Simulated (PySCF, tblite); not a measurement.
Compound: C₄H₅BrO₂.
SMILES with atom numbers: `[CH3:1][C:2](=[O:3])[O:4]/[CH:5]=[CH:6]/[Br:7]` (hydrogens: H8, H9, H10 on C1; H11 on C5; H12 on C6)

Computed with GFN2-xTB (tblite), gas phase: nudged elastic band of 9 images (0 to 8), spring 0.2 eV/Å², climbing image at the end, force threshold 0.05 eV/Å. The top image wasn't refined or checked by frequencies; at this threshold it can lie a kcal/mol or more above the true saddle point of the method.

Path: rotation about C2–O4 (ester carbonyl carbon, ester single-bonded oxygen), followed by the dihedral C1–C2–O4–C5.

Image 0 (start, dihedral 180°):
```
atom  x, y, z in Å
C1     -2.207    0.114   -0.409
C2     -0.975   -0.534    0.147
O3     -0.908   -1.607    0.672
O4      0.100    0.282   -0.027
C5      1.315   -0.152    0.425
C6      2.395    0.600    0.283
Br7     4.069    0.017    0.899
H8     -2.377    1.063    0.094
H9     -3.059   -0.542   -0.265
H10    -2.065    0.315   -1.468
H11     1.318   -1.129    0.893
H12     2.397    1.572   -0.182
```

Image 8 (end, +0.269 eV, dihedral 0°):
```
atom  x, y, z in Å
C1     -1.683   -0.367   -0.553
C2     -1.240   -0.199    0.876
O3     -1.968   -0.288    1.820
O4      0.071    0.073    1.119
C5      1.020    0.202    0.155
C6      2.272    0.472    0.502
Br7     3.612    0.657   -0.798
H8     -1.500    0.542   -1.125
H9     -2.749   -0.574   -0.549
H10    -1.162   -1.199   -1.025
H11     0.732    0.080   -0.880
H12     2.595    0.600    1.521
```

Task: What do the inner images look like?

Result: 
Image 1: +0.040 eV, dihedral -164°
```
atom  x, y, z in Å
C1     -2.187    0.087   -0.454
C2     -1.008   -0.464    0.289
O3     -0.976   -1.462    0.948
O4      0.077    0.334    0.089
C5      1.311   -0.162    0.400
C6      2.380    0.617    0.347
Br7     4.102   -0.080    0.604
H8     -2.426    1.082   -0.090
H9     -3.038   -0.574   -0.333
H10    -1.924    0.169   -1.507
H11     1.346   -1.219    0.637
H12     2.343    1.672    0.132
```

Image 2: +0.176 eV, dihedral -144°
```
atom  x, y, z in Å
C1     -2.134    0.049   -0.494
C2     -1.052   -0.406    0.436
O3     -1.067   -1.357    1.160
O4      0.035    0.410    0.295
C5      1.277   -0.143    0.402
C6      2.358    0.622    0.399
Br7     4.071   -0.130    0.246
H8     -2.399    1.082   -0.292
H9     -3.001   -0.598   -0.410
H10    -1.729    0.000   -1.504
H11     1.310   -1.226    0.391
H12     2.331    1.697    0.435
```

Image 3: +0.384 eV, dihedral -120°
```
atom  x, y, z in Å
C1     -2.036    0.002   -0.527
C2     -1.107   -0.372    0.582
O3     -1.227   -1.263    1.364
O4     -0.003    0.459    0.557
C5      1.220   -0.114    0.388
C6      2.323    0.620    0.414
Br7     3.974   -0.117   -0.091
H8     -2.292    1.056   -0.462
H9     -2.925   -0.619   -0.513
H10    -1.492   -0.147   -1.461
H11     1.223   -1.168    0.135
H12     2.343    1.663    0.675
```

Image 4 (top): +0.520 eV, dihedral -89°
```
atom  x, y, z in Å
C1     -1.893   -0.053   -0.553
C2     -1.163   -0.358    0.716
O3     -1.497   -1.116    1.568
O4     -0.005    0.407    0.857
C5      1.150   -0.082    0.331
C6      2.272    0.621    0.385
Br7     3.860   -0.051   -0.364
H8     -2.141    1.007   -0.570
H9     -2.797   -0.650   -0.619
H10    -1.245   -0.254   -1.405
H11     1.109   -1.064   -0.126
H12     2.352    1.592    0.842
```

Image 5: +0.436 eV, dihedral -55°
```
atom  x, y, z in Å
C1     -1.766   -0.107   -0.559
C2     -1.208   -0.338    0.816
O3     -1.792   -0.865    1.712
O4      0.033    0.203    1.065
C5      1.102   -0.070    0.273
C6      2.228    0.624    0.373
Br7     3.757    0.101   -0.586
H8     -1.968    0.959   -0.664
H9     -2.698   -0.655   -0.661
H10    -1.072   -0.397   -1.344
H11     1.028   -0.939   -0.370
H12     2.357    1.485    1.006
```

Image 6: +0.337 eV, dihedral -28°
```
atom  x, y, z in Å
C1     -1.690   -0.178   -0.558
C2     -1.234   -0.306    0.870
O3     -1.939   -0.629    1.779
O4      0.056    0.047    1.154
C5      1.062   -0.036    0.246
C6      2.211    0.604    0.421
Br7     3.631    0.329   -0.777
H8     -1.705    0.879   -0.824
H9     -2.695   -0.581   -0.637
H10    -1.039   -0.695   -1.258
H11     0.926   -0.714   -0.587
H12     2.418    1.281    1.232
```

Image 7: +0.289 eV, dihedral -12°
```
atom  x, y, z in Å
C1     -1.662   -0.266   -0.560
C2     -1.242   -0.269    0.886
O3     -1.981   -0.476    1.802
O4      0.060    0.020    1.171
C5      1.027    0.067    0.218
C6      2.232    0.559    0.476
Br7     3.556    0.523   -0.856
H8     -1.483    0.716   -0.997
H9     -2.722   -0.495   -0.604
H10    -1.121   -1.013   -1.138
H11     0.802   -0.356   -0.751
H12     2.534    0.989    1.415
```

The largest changes of bonds and angles from start to top: C2–O4 1.361 → 1.394 Å, C2=O3 1.197 → 1.188 Å, O4–C5 1.367 → 1.360 Å, C1–C2 1.499 → 1.496 Å, O3–C2–O4 123.3 → 120.8°, C1–C2–O4 110.0 → 112.3°, C6–C5–H11 123.8 → 122.0°. GFN2-xTB torsional profiles can miss by a kcal/mol or more and can put conformers in the wrong order.

Other torsions move too; by image: C2–O4–C5–C6 (180, -173, -174, -177, 177, 168, 163, 169, 180°).

Task: What do single points at PBE0/pcSseg-1 (PySCF, no dispersion term) give on some images?

Result: 
```
image  GFN2-xTB E (eV)  DFT E (eV)  HOMO (eV)  LUMO (eV)  dipole (D)
    0            0.000       0.000      -7.09      -0.71        2.73
    2            0.176       0.188      -7.01      -0.64        2.76
    4            0.520       0.527      -6.87      -0.84        2.86
    6            0.337       0.383      -7.18      -0.72        2.91
    8            0.269       0.325      -7.17      -0.83        2.99
```

Energies count from image 0 at each level. At the GFN2-xTB top the DFT energy is 12.2 kcal/mol against 12.0; the geometries weren't optimised at the DFT level.

The cost below is that of the whole band run. The run took about 12 s of CPU time (one thread, shared machine).
